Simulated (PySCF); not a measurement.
Isomers of C4H5N3, one GFN2-xTB conformer each. Single-point energies are computed at PBE0/pcSseg-1 (PySCF, gas phase, no added dispersion term), electronic only.

Problem. Rank them by PBE0/pcSseg-1 energy, lowest first (kJ/mol).
A. 4-methyl-1,2,3-triazine, `c1nnnc(C)c1`
B. `[CH2:1]=[N:2][c:3]1[n:4][cH:5][cH:6][nH:7]1` with C1–N2–C3–N4 0°
C. `Cc1cnncn1`
D. `Cc1cnnnc1`
E. `[CH2:1]=[CH:2][c:3]1[n:4][cH:5][n:6][nH:7]1` with C1–C2–C3–N4 0°
F. `[CH2:1]=[CH:2][n:3]1[cH:4][cH:5][n:6][n:7]1` with C1–C2–N3–C4 180°
G. `[CH2:1]=[CH:2][n:3]1[n:4][cH:5][cH:6][n:7]1` with C1–C2–N3–N4 180°
H. `[CH2:1]=[CH:2][c:3]1[cH:4][n:5][n:6][nH:7]1` with C1–C2–C3–C4 0°

Solution. B (0.0), E (18.6), C (63.9), G (91.4), H (102.7), F (120.8), A (135.6), D (141.0).

As drawn, the lowest has a C=N bond and an N–H bond, which the highest lacks; the highest has an N–N linkage, which the lowest lacks. Neighbours about 10 kJ/mol apart or less (Cc1ccnnn1 and Cc1cnnnc1) can change places with a better method, another conformer or zero-point energy. GFN2-xTB itself gives, in the same order: 0.0, 32.6, 55.6, 66.8, 103.1, 89.4, 113.7, 116.3. Both levels put the same isomer lowest; measured from each level's own lowest isomer, the values differ by up to 31.4 kJ/mol (C=Cn1ccnn1: 89.4 against 120.8).

Problem. Which frontier levels, dipoles and rotational constants go with these structures?

Solution. 
```
       SMILES  HOMO (eV, PBE0/pcSseg-1)  LUMO (eV)  dipole (D)     A, B, C (MHz)
C=Nc1ncc[nH]1                     -6.45      -1.22        2.01  8364, 2247, 1771
C=Cc1ncn[nH]1                     -7.09      -1.22        2.87  8508, 2139, 1709
    Cc1cnncn1                     -6.83      -1.87        3.43  6258, 2738, 1927
   C=Cn1nccn1                     -7.12      -1.13        0.31  8479, 2308, 1814
C=Cc1cnn[nH]1                     -7.01      -1.32        4.60  8501, 2054, 1654
   C=Cn1ccnn1                     -7.37      -1.18        4.21  8502, 2262, 1786
    Cc1ccnnn1                     -7.02      -1.82        5.34  6210, 2745, 1926
    Cc1cnnnc1                     -7.06      -1.71        5.78  6259, 2671, 1894
```

Run times: 8 timed runs behind this (PBE0/pcSseg-1 NMR shielding; inputs of 12 atoms) took 14 to 49 s of wall time each (median 17 s), on one thread of various Arm Neoverse and Intel Xeon processors (where recorded). Some hosts were shared with other jobs.
